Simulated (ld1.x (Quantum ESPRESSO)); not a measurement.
**Pseudopotential generation for U (Z = 92): PAW, PBE, scalar-relativistic.**

ld1.x (Quantum ESPRESSO) 7.5 was run on this input:

```
&input
   title='U', zed=92., rel=1, dft='PBE', iswitch=3,
   config='[Rn] 5f3 6d1 7s2 7p0',
   nld=4, rlderiv=4.75, eminld=-6.0, emaxld=5.0, deld=0.02
 /
 &inputp
   pseudotype=3, lpaw=.true., tm=.true., lloc=-2, rcloc=2.75,
   nlcc=.true., new_core_ps=.true., rcore=0.30,
   which_augfun='BESSEL', rmatch_augfun=0.40,
   file_pseudopw='U.UPF', file_wfcaegen='ae.wfc', file_wfcncgen='nc.wfc', file_beta='beta', file_chi='chi', file_wfcusgen='us.wfc'
 /
8
6S  1  0   2.00   0.00  1.85  2.00  0.0
7S  2  0   2.00   0.00  1.85  2.00  0.0
6P  2  1   6.00   0.00  2.35  2.65  0.0
7P  3  1   0.00   0.00  2.35  2.65  0.0
6D  3  2   1.00   0.00  3.80  4.40  0.0
6D  3  2   0.00   0.60  3.80  4.40  0.0
5F  4  3   3.00   0.00  0.50  0.50  0.0
5F  4  3   0.00   0.35  0.50  0.50  0.0
 &test
   configts(1)='5f3 6s2 6p6 6d1 7s2 7p0'
 /
```

Command:

```bash
ld1.x < U.in > U.out
```

Output (shortened: banner, matrices, multipoles, cross overlaps and the repeated all-electron block are left out):

```
[... start of the log left out ...]
     s(5D/5D) =  1.000000  <r> =   0.8832  <r2> =    0.8857  r(max) =   0.8011
     s(4F/4F) =  1.000000  <r> =   0.3546  <r2> =    0.1472  r(max) =   0.2839
     s(6P/6P) =  1.000000  <r> =   1.8201  <r2> =    3.7309  r(max) =   1.6132
     s(5F/5F) =  1.000000  <r> =   1.4985  <r2> =    2.8566  r(max) =   1.0547
     s(6D/6D) =  1.000000  <r> =   3.2870  <r2> =   13.0207  r(max) =   2.4066
     s(7S/7S) =  1.000000  <r> =   4.0642  <r2> =   18.6888  r(max) =   3.5016
     s(7P/7P) =  1.000000  <r> =   6.1180  <r2> =   43.0587  r(max) =   4.9690

     ------------------------ End of All-electron run ------------------------

     --------------------- Generating PAW atomic setup --------------------

      Generating local potential from pseudized AE potential:
      Matching radius rcloc =   2.7500
      Enforcing V''(0)=0 (lloc=-2)

      Local pseudo, rcloc= 2.727 Estimated cut-off energy=     4.43 Ry

      Computing core charge for nlcc:

       r > 0.30 : true rho core
      Core charge pseudized with two Bessel functions
      Integrated core pseudo-charge :  54.93
      Wfc-us  6S rcutus= 2.020  Estimated cut-off energy=    13.09 Ry
      Wfc-us  7S rcutus= 2.020  Estimated cut-off energy=    24.52 Ry
      Wfc-us  6P rcutus= 2.660  Estimated cut-off energy=    12.00 Ry
      Wfc-us  7P rcutus= 2.660  Estimated cut-off energy=    21.57 Ry
      Wfc-us  6D rcutus= 4.385  Estimated cut-off energy=     6.09 Ry
      Wfc-us  6D rcutus= 4.385  Estimated cut-off energy=    11.39 Ry

 %%%%%%%%%%%%%%%%%%%%%%%%%%%%%%%%%%%%%%%%%%%%%%%%%%%%%%%%%%%%%%%%%%%%%%%%%%%%%%
     Error in routine invmat (7):
     error in DGETRF
 %%%%%%%%%%%%%%%%%%%%%%%%%%%%%%%%%%%%%%%%%%%%%%%%%%%%%%%%%%%%%%%%%%%%%%%%%%%%%%

     stopping ...
```

The run stopped because a PAW channel has rcut = rcutus, so it is not pseudised and its block of the matrix B = ⟨φ|χ⟩ is zero.

The run took about 0.15 s on one core of a shared server CPU.
